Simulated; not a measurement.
The numbers below are computed, except where a source is named.
Fe+, 25 electrons, occupied as [Ar] 3d6 4s1. Level of theory: non-relativistic Kohn-Sham, PW91, spin-unpolarised, spherical densities, point nucleus (a radial shooting solver on a logarithmic mesh with Libxc functionals).

Local quantities along the radius. ELF = 1/(1 + alpha^2) is the electron localisation function; alpha = (tau - tau_W)/tau_unif compares the Pauli kinetic energy density with that of the uniform gas; -r V(r) is the screened charge that the Kohn-Sham potential presents (atomic units); 4 pi r^2 rho is in e/bohr; s = |grad rho|/(2 (3 pi^2)^(1/3) rho^(4/3)) is the reduced gradient.

r (bohr)	ELF	alpha	-r V(r)	4 pi r^2 rho	s
0.003844	1.000	0.01646	25.68	1.812	0.3935
0.005086	1.000	0.01796	25.56	2.974	0.4019
0.006676	1.000	0.02008	25.41	4.717	0.4128
0.008833	0.999	0.02339	25.20	7.383	0.4280
0.01169	0.999	0.02862	24.94	11.15	0.4489
0.01534	0.999	0.03710	24.60	15.90	0.4765
0.0203	0.997	0.05277	24.15	21.56	0.5159
0.02664	0.993	0.08271	23.59	26.86	0.5684
0.03525	0.978	0.1506	22.88	30.52	0.6409
0.04627	0.911	0.3118	22.04	30.85	0.7248
0.06122	0.655	0.7254	20.98	27.94	0.7822
0.08036	0.334	1.413	19.76	24.71	0.6861
0.1063	0.308	1.500	18.31	25.27	0.4100
0.1396	0.571	0.8676	16.77	30.50	0.2929
0.1847	0.795	0.5080	15.01	34.73	0.3908
0.2424	0.805	0.4925	13.16	30.53	0.5890
0.3207	0.466	1.070	11.20	19.61	0.7998
0.4243	0.167	2.237	9.168	13.12	0.5160
0.557	0.475	1.051	7.380	14.92	0.2134
0.737	0.767	0.5507	5.591	16.53	0.3777
0.9673	0.737	0.5969	4.102	12.34	0.6269
1.28	0.478	1.046	3.003	6.218	0.9361
1.68	0.190	2.063	2.317	2.628	1.182
2.223	0.132	2.561	1.913	1.171	1.266
2.918	0.208	1.954	1.685	0.5572	1.616
3.86	0.280	1.602	1.458	0.1937	2.738
5.067	0.240	1.781	1.458	0.04256	5.415
6.705	0.086	3.270	1.175	0.004009	15.68
8.8	0.007	12.08	1.004	0.0001335	59.15

On this mesh the ELF has minima near r = 0.093, 0.42, 2.2 bohr, which separate the shells, and maxima near 0.21 (0.82), 0.84 (0.78), 3.9 (0.28).

Self-consistent cycle (total energy in hartree, residual of the potential): 1: -1262.269536, 3e+00; 2: -1263.061342, 1e+00; 3: -1263.302229, 4e-01; 4: -1263.295562, 3e-01; 5: -1263.308052, 2e-01; 6: -1263.314988, 8e-03; 7: -1263.314998, 5e-03; 8: -1263.315004, 3e-04; 9: -1263.315004, 6e-05; 10: -1263.315004, 3e-05; 11: -1263.315004, 6e-06; 12: -1263.315004, 2e-07; 13: -1263.315004, 6e-09; 14: -1263.315004, 3e-09.

The run behind this took 0.08 s of wall time on one thread (processor not recorded).
